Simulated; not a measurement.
The gradient vanishes at this geometry of AlI2 (point group C2v).

```xyz
3

Al     0.7594     0.2458     0.2212
I     -0.5395     1.5710    -1.4447
I     -0.2200    -1.8168     1.2235
```
Charge 0, spin multiplicity 2.

Problem. A frequency calculation with PBE0/def2-TZVP with def2 ECPs, unrestricted follows. What does it show?

Solution. Minimum. Harmonic wavenumbers (cm⁻¹): 68, 278, 394. No other multiplicity that converged ends lower. At this point <S²> = 0.75. Spin–orbit coupling is left out, which matters for heavy atoms.
